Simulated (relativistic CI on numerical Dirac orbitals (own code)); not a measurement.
Sensitivity of the levels of Cn XCVIII to α and to the nuclear radius

These numbers are calculated, not measured: Dirac-Coulomb-Breit CI, separate exchange-only KLI orbitals for each configuration, derivatives by finite differences, unscaled Slater integrals, QED left out (own radial code, finite nucleus).

Configurations in the expansion (outside the closed core [Ne]): 3s2 3p3, 3s2 3p2 3d, 3s 3p4, 3s2 3p 3d2, 3p5, 3s 3p3 3d, 3p3 3d2, 3s 3p2 3d2. Levels of other configurations are missing.

With x = (α/α₀)² − 1 an excitation energy changes as ω = ω₀ + qx; K = 2q/ω₀ is the relative enhancement. Terms are leading LS components, so labels can repeat. The field-shift factor is F = δν/δ⟨r²⟩ for the transition from the lowest level.

Lowest level 3s2 3p3 2P°_3/2.

```csv
Level,ω₀ (cm⁻¹),q (cm⁻¹),F (GHz/fm²)
3s2 3p2 3d 2D_3/2,3236109,401300,958
3s2 3p2 3d 2D_5/2,7807863,5.052e+06,2130
3s2 3p3 4S°_3/2,23894694,4.28e+07,-80700
3s2 3p3 2D°_5/2,24024417,4.272e+07,-80800
3s2 3p3 2P°_1/2,24253403,4.279e+07,-80800
3s 3p4 4P_5/2,26777605,4.302e+07,-329000
3s2 3p2 3d 4F_3/2,26983318,4.309e+07,-148000
3s2 3p2 3d 4F_5/2,27046234,4.306e+07,-94800
3s2 3p2 3d 4D_1/2,27084767,4.31e+07,-110000
3s2 3p2 3d 2D_3/2,27179981,4.305e+07,-170000
3s2 3p2 3d 2G_7/2,27186003,4.302e+07,-79300
3s 3p4 2S_1/2,27189758,4.308e+07,-254000
3s2 3p2 3d 2D_5/2,27699207,4.327e+07,-95800
```

At this charge energies of transitions that change n are usually good to better than 1 %, and those within a shell (Δn = 0) to a few per cent.

Problem. Which transition from the lowest level has the largest |K|?

Solution. 3s2 3p3 4S°_3/2 at 23894694 cm⁻¹, K = 3.58.
